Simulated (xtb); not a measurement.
HCl₄Si₂, charge +1, singlet, from a rough starting geometry (a state made from the parent by changing its charge); GFN2-xTB in xtb.

xtb was given this input:
```
$ xtb mol.xyz --gfn 2 --chrg 1 --opt vtight --json

# file mol.xyz
7

Cl     2.13862495    -1.98275386    -0.13513584
Si     1.33305584    -0.19689325     0.06726705
Cl     2.51609985     1.35123314     0.41192474
Si    -1.08873244     0.07421770    -0.11161694
Cl    -1.93541635    -0.75541605     1.42435675
Cl    -1.43833882     1.99184894    -0.25539438
H     -1.36351667    -0.58333185    -1.39433589
```

It wrote (shortened):

```
   ID    Z sym.   atoms
    1   17 Cl     1, 3, 5, 6
    2   14 Si     2, 4
    3    1 H      7

           -------------------------------------------------
          |                Calculation Setup                |
           -------------------------------------------------

           -------------------------------------------------
          |                 G F N 2 - x T B                 |
           -------------------------------------------------

          ...................................................
          :                      SETUP                      :
          :.................................................:
          :  # basis functions                  61          :
          :  # atomic orbitals                  55          :
          :  # shells                           19          :
          :  # electrons                        36          :
          :  max. iterations                   250          :
          :  Hamiltonian                  GFN2-xTB          :
          :  restarted?                      false          :
          :  GBSA solvation                  false          :
          :  PC potential                    false          :
          :  electronic temp.          300.0000000     K    :
          :  accuracy                    1.0000000          :
          :  -> integral cutoff          0.2500000E+02      :
          :  -> integral neglect         0.1000000E-07      :
          :  -> SCF convergence          0.1000000E-05 Eh   :
          :  -> wf. convergence          0.1000000E-03 e    :
          :  Broyden damping             0.4000000          :
          :  net charge                          1          :
          :  unpaired electrons                  0          :
          ...................................................

 iter      E             dE          RMSdq      gap      omega  full diag
   1    -21.8985899 -0.218986E+02  0.113E+01    3.35       0.0  T
   2    -21.9420967 -0.435068E-01  0.888E+00    2.86       1.0  T
   3    -21.9382311  0.386557E-02  0.334E+00    3.00       1.0  T
   4    -21.9452133 -0.698222E-02  0.212E+00    2.43       1.0  T
   5    -21.9385038  0.670951E-02  0.196E+00    3.14       1.0  T
   6    -21.9502211 -0.117173E-01  0.112E+00    2.95       1.0  T
   7    -21.9533664 -0.314529E-02  0.695E-01    2.90       1.0  T
   8    -21.9549154 -0.154902E-02  0.108E-01    2.79       1.0  T
   9    -21.9548835  0.318918E-04  0.130E-01    2.78       1.0  T
[...]
 * total energy  :   -21.9014982 Eh     change       -0.1750135E-05 Eh
 * total energy  :   -21.9015004 Eh     change       -0.2148526E-05 Eh
 * total energy  :   -21.9015033 Eh     change       -0.2926497E-05 Eh
 * total energy  :   -21.9015075 Eh     change       -0.4140226E-05 Eh
 * total energy  :   -21.9015125 Eh     change       -0.5005505E-05 Eh
 * total energy  :   -21.9015171 Eh     change       -0.4633428E-05 Eh
 * total energy  :   -21.9015198 Eh     change       -0.2714651E-05 Eh
 * total energy  :   -21.9015211 Eh     change       -0.1277270E-05 Eh
 * total energy  :   -21.9015217 Eh     change       -0.6098385E-06 Eh
 * total energy  :   -21.9015219 Eh     change       -0.1797219E-06 Eh
 * total energy  :   -21.9015220 Eh     change       -0.1232729E-06 Eh
 * total energy  :   -21.9015221 Eh     change       -0.8361460E-07 Eh
   *** GEOMETRY OPTIMIZATION CONVERGED AFTER 21 ITERATIONS ***
         :: total energy             -21.901522079551 Eh    ::
[...]
             Fermi-level           -0.5251957 Eh          -14.2913 eV

     #   Z          covCN         q      C6AA      α(0)
     1  17 Cl       0.809     0.070    97.018    15.068
     2  14 Si       2.509     0.505   175.355    29.014
     3  17 Cl       0.809     0.084    96.597    15.035
     4  14 Si       3.426     0.457   105.778    20.130
     5  17 Cl       0.808    -0.074   101.351    15.401
     6  17 Cl       0.808    -0.078   101.476    15.410
     7   1 H        0.919     0.036     2.504     2.475

 Mol. C6AA /au·bohr⁶  :       4134.813639
 Mol. C8AA /au·bohr⁸  :     208782.410153
 Mol. α(0) /au        :        112.532823

Wiberg/Mayer (AO) data.
largest (>0.10) Wiberg bond orders for each atom

 ---------------------------------------------------------------------------
     #   Z sym  total        # sym  WBO       # sym  WBO       # sym  WBO
 ---------------------------------------------------------------------------
     1  17 Cl   1.660 --     2 Si   1.518
     2  14 Si   3.833 --     3 Cl   1.529     1 Cl   1.518     4 Si   0.668
     3  17 Cl   1.687 --     2 Si   1.529
     4  14 Si   4.241 --     5 Cl   1.310     6 Cl   1.296     7 H    0.852
                             2 Si   0.668
     5  17 Cl   1.456 --     4 Si   1.310
     6  17 Cl   1.442 --     4 Si   1.296
     7   1 H    0.999 --     4 Si   0.852
 ---------------------------------------------------------------------------

Topologies differ in total number of bonds
Writing topology from bond orders to xtbtopo.mol

molecular dipole:
                 x           y           z       tot (Debye)
 q only:        1.393      -0.331      -0.308
   full:        1.264      -0.182       0.054       3.249
molecular quadrupole (traceless):
                xx          xy          yy          xz          yz          zz
 q only:        6.794      -0.178      -3.273       2.287       1.211      -3.521
  q+dip:        9.737      -1.328      -2.419       0.852       1.696      -7.318
   full:        9.630      -1.500      -3.655       0.405       0.440      -5.975

optimized geometry written to: xtbopt.xyz

           -------------------------------------------------
          | TOTAL ENERGY              -21.901522079551 Eh   |
          | GRADIENT NORM               0.000058140061 Eh/α |
          | HOMO-LUMO GAP               2.836647166511 eV   |
           -------------------------------------------------

normal termination of xtb
```
